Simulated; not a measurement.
Reactions of C3H8Si2 (`C=C=C([SiH3])[SiH3]`).

Gas-phase electronic energies from the program, PBE0-D4/def2-TZVP geometries. CCSD(T)/CBS adds triple-zeta CCSD(T) − MP2 to the extrapolated MP2 energy (def2 sets, frozen cores). This one scheme is used for every species. DFT in def2-TZVPP. B3LYP here is the variant with VWN-RPA as its local correlation; programs differ in this. Elements past krypton have def2 core potentials. For Ge, In outer-core shells are correlated without core-valence functions, which leaves a few kJ/mol of doubt a bond. Scalar relativity is left out up to krypton. Each species was taken in one conformer, which may not be the lowest.

| reaction | ωB97M-V (kJ/mol) | B3LYP-D4 (kJ/mol) | MP2/CBS(def2) (kJ/mol) | B2PLYP (kJ/mol) | CCSD(T)/CBS(def2) (kJ/mol) |
| --- | --- | --- | --- | --- | --- |
| `C=C=C([SiH3])[SiH3]` + `N=CF` → `F/C=N/[SiH3]` + `C=C=C[SiH3]` | -30 | -30 | -27 | -34 | -27 |
| `C=C=C([SiH3])[SiH3]` + `[NH2][AlH][OH]` → `[OH][AlH][NH][SiH3]` + `C=C=C[SiH3]` | -35 | -33 | -29 | -36 | -34 |
| `C=C=C([SiH3])[SiH3]` + `[OH][In]([SH])[O][SiH3]` → `[SiH3][O][In]([SH])[O][SiH3]` + `C=C=C[SiH3]` | -82 | -82 | -78 | -84 | -83 |
| `C=C=C([SiH3])[SiH3]` + H₂O → `C=C=C(O)[SiH3]` + SiH₄ | 103 | 99 | 124 | 99 | 111 |
| `C=C=C([SiH3])[SiH3]` + `C[O][Zn][OH]` → `C[O][Zn][O][SiH3]` + `C=C=C[SiH3]` | -88 | -87 | -83 | -93 | -88 |
| `C=C=C([SiH3])[SiH3]` + `N[CH2][GeH3]` → `N[CH2][GeH2][SiH3]` + `C=C=C[SiH3]` | 0 | -2 | 7 | 0 | -1 |
| `C=C=C([SiH3])[SiH3]` + `COCS` → `COCS[SiH3]` + `C=C=C[SiH3]` | -39 | -37 | -37 | -37 | -38 |

Largest T1 diagnostic: 0.017, for `C[O][Zn][OH]`.

Wall-clock times of runs on species here (3 to 13 atoms): PBE0-D4/def2-TZVPP single point (17 runs), 0.2 to 9.5 s each on 2 to 4 threads, plus one NVIDIA H100 GPU for 2 of the runs; PBE0-D4/def2-TZVP vibrational analysis (12 runs), 0.8 s to 3.4 min each on 2 to 4 threads, plus one NVIDIA H100 GPU for one of the runs. They ran on various AMD EPYC, Arm Neoverse and Intel Xeon processors (where recorded). Some hosts and some GPUs were shared with other jobs. The program was a development build.
